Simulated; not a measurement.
Reaction (silylene formation by 1,1-elimination): `C[SiH](N)CN` → `NCN` + `C[SiH]`

Isolated molecules relaxed with PBE0-D4/def2-TZVP; ΔE leaves out vibrations. CCSD(T)/CBS adds triple-zeta CCSD(T) − MP2 to the extrapolated MP2 energy (def2 sets, frozen cores). This one scheme is used for every species. DFT in def2-TZVPP. Each species was taken in one conformer, which may not be the lowest.

`C[SiH](N)CN`:

Cartesian coordinates in Å:
```
C 0.264 0.489 -1.830
Si -0.706 0.292 -0.252
N -0.296 1.621 0.781
C -0.244 -1.276 0.673
N 1.174 -1.246 1.012
H 0.019 -0.314 -2.530
H 1.334 0.441 -1.621
H 0.043 1.439 -2.324
H -2.169 0.204 -0.565
H -0.808 1.762 1.638
H -0.074 2.510 0.362
H -0.922 -1.398 1.536
H -0.445 -2.126 0.011
H 1.399 -0.384 1.492
H 1.430 -2.013 1.620
```

`NCN`:

```xyz
9

N    -0.006    0.723    1.129
C    -0.513   -0.049    0.025
N     0.529   -0.714   -0.751
H     0.660    0.166    1.652
H     0.485    1.545    0.800
H    -1.148    0.619   -0.573
H    -1.164   -0.834    0.421
H     0.129   -1.408   -1.373
H     1.028   -0.048   -1.330
```

`C[SiH]`:

```xyz
6

C    -0.049    0.424    0.312
Si    0.158   -0.296   -1.426
H    -0.957    0.017    0.776
H    -0.096    1.514    0.334
H     0.781    0.090    0.949
H     0.163   -1.749   -0.945
```

CCSD(T)/CBS gives +333.7 kJ/mol.

**Question.** Another level gave +349.1 kJ/mol. Which?
A. HF/def2-TZVPP
B. CCSD/def2-TZVPP
C. ωB97X-V/def2-TZVPP
D. r2SCAN-D4/def2-TZVPP

**Answer.** D. r2SCAN-D4 349.1, CCSD/def2-TZVPP 321.7, ωB97X-V 339.6, HF/def2-TZVPP 309.2 kJ/mol.

Largest T1 diagnostic among the species: 0.012.

The D4 term adds +19.3 kJ/mol with B3LYP and +10.9 kJ/mol with PBE0; it sums over pairs of atoms, weighted by their polarisabilities, and B3LYP, whose exchange is more repulsive, gets the larger term. In def2-TZVPP, CCSD(T) changes the Hartree–Fock value by +15.9 kJ/mol (the triples alone add +3.4 kJ/mol) and MP2 changes it by +40.1 kJ/mol.

B3LYP here is the variant with VWN-RPA as its local correlation; programs differ in this.

CCSD(T)/CBS has its own doubt, a few kJ/mol and more with outer-core shells, so smaller differences from it don't rank the levels.

Wall times of runs on species here (6 to 15 atoms): PBE0-D4/def2-TZVPP single point (3 runs), 0.9 to 4.3 s each on 2 to 4 threads; r2SCAN-D4/def2-TZVPP single point (3 runs), 1.6 to 7 s each on 2 to 4 threads; wB97X-V/def2-TZVPP single point (3 runs), 2.8 to 11 s each on 2 to 4 threads; PBE0-D4/def2-TZVP relaxation (3 runs), 9 to 49 s each on 2 to 4 threads; CCSD(T)/def2-TZVPP single point (3 runs), 4.3 s to 16 min each on 2 to 4 threads; PBE0-D4/def2-TZVP vibrational analysis (2 runs), 24 to 65 s each on 2 threads. The processor was Arm Neoverse V1 (where recorded). Some hosts were shared, and the program was a development build.
